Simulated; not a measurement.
Results of a calculation; reference values are marked as such.
Polarisability of the einsteinium ion Es2+, [Rn] 5f11, at imaginary frequency. Code: a radial shooting solver on a logarithmic mesh with Libxc functionals. Model: scalar-relativistic Kohn-Sham, LDA (Slater exchange, Perdew-Wang correlation), spin-polarised, spherical densities, finite nucleus; open shells are filled with parallel spins first (spin-orbit coupling, left out, can overturn this in heavy ions); Fermi nuclear charge, rms radius 5.85 fm (estimated from 0.836 A^(1/3) + 0.57 fm). Response by self-consistent Sternheimer equations with the Hartree and adiabatic LDA kernel, the relativistic mass of each level held fixed and spin-orbit coupling left out.

| w (hartree) | alpha1(iw) (bohr^3) |
|---|---|
| 0.00266 | 10.54 |
| 0.0143 | 10.53 |
| 0.0360 | 10.47 |
| 0.0697 | 10.29 |
| 0.118 | 9.913 |
| 0.186 | 9.280 |
| 0.280 | 8.448 |
| 0.413 | 7.509 |
| 0.605 | 6.469 |
| 0.892 | 5.258 |
| 1.35 | 3.878 |
| 2.12 | 2.489 |
| 3.59 | 1.320 |
| 6.94 | 0.5168 |
| 17.5 | 0.1166 |

Static values: alpha1 = 10.54 bohr^3 (1.561 angstrom^3; uncoupled 26.28). C6 = 75.41, triple-dipole C9 = 501.2 atomic units. One-pole (London) frequency 4 C6 / (3 alpha1^2) = 0.906 hartree, against 0.677 for minus the highest occupied eigenvalue.

Timing: the calculation behind this took 4.2 s of wall time on one thread (processor not recorded).
